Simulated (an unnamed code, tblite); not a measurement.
Removing and adding an electron: (Cl2In-mu-NHMe)3 (C₃H₁₂Cl₆In₃N₃). Charge 0, multiplicity 1. Geometry: PBE-D4/def2-SVP. The unnamed code, gas phase; energy differences of separate SCF runs; the oxidised species was run as a doublet alone; the reduced species was run as a doublet alone.

Cartesian coordinates in Å:
```
In -0.955 -1.393 -1.087
Cl 0.927 -1.444 -2.548
Cl -2.929 -2.635 -1.527
N -1.511 0.745 -1.064
C -1.554 1.293 -2.447
In -0.335 1.965 0.356
Cl 0.007 4.092 -0.640
Cl -1.595 1.647 2.353
N 1.655 1.080 0.696
C 2.572 1.243 -0.465
In 1.617 -0.961 1.568
Cl 3.431 -2.191 0.665
Cl 1.484 -0.662 3.915
N -0.224 -2.008 0.901
C -1.301 -2.080 1.927
H -2.460 0.784 -0.658
H -2.356 0.805 -3.040
H -0.588 1.091 -2.951
H -1.720 2.390 -2.443
H 2.021 1.637 1.487
H 3.595 0.897 -0.214
H 2.612 2.303 -0.790
H 2.212 0.625 -1.310
H 0.133 -2.963 0.728
H -1.678 -1.060 2.138
H -0.915 -2.494 2.880
H -2.144 -2.705 1.568
```

In the def2 sets In takes a core potential; there is no spin–orbit coupling. The xTB rows come from tblite. Single mean-field runs in def2-TZVP are fitted with def2-universal-jkfit. HOMO above LUMO, or a gap near zero within one spin, warns that the state may not be the lowest or that an electron is smeared out.

```tsv
level	−HOMO (eV)	vertical IE (eV)	−LUMO (eV)	vertical EA (eV)	HOMO–LUMO gap (eV)	IE − EA (eV)	remarks
GFN1-xTB	11.49	13.29	8.48	6.89	3.01	6.41	–
GFN2-xTB	11.58	13.33	8.85	7.13	2.73	6.20	–
PBE-D4/def2-TZVP	7.32	9.22	3.53	1.80	3.79	7.42	gap within one spin near zero (+1 doublet)
PBE0-D4/def2-TZVP	8.73	10.08	2.70	1.52	6.03	8.56	–
ωB97M-V/def2-TZVP	10.96	10.70	0.83	1.11	10.13	9.60	–
```

Relaxing the reduced species (PBE-D4/def2-SVP) changes its energy by -0.63 eV at PBE-D4/def2-TZVP, so the adiabatic electron affinity to this nearest minimum is 2.43 eV. On the way the bond In1–Cl2 breaks and In1–Cl8 forms and Cl2–In6 forms. At PBE0-D4/def2-TZVP it is 2.31 eV.     Raw xTB energy differences between charge states are shifted by several eV; the methods need an empirical correction for them. Sets without diffuse functions give affinities that are too small.

Wall time of the runs with 27 atoms in the input: PBE-D4/def2-TZVP single point in the unnamed code (4 runs), 4.9 to 21 s each on one NVIDIA H100 GPU, with 2 threads; PBE0-D4/def2-TZVP single point in the unnamed code (3 runs), 9.5 to 19 s each on one NVIDIA H100 GPU, with 2 threads; wB97M-V/def2-TZVP single point in the unnamed code (3 runs), 14 to 41 s each on one NVIDIA H100 GPU, with 2 threads. They ran on 2 threads of AMD EPYC 7R13, plus one NVIDIA H100 GPU. Each time covers all that its run computed. The hosts and some GPUs were shared, and the unnamed code was a development build.
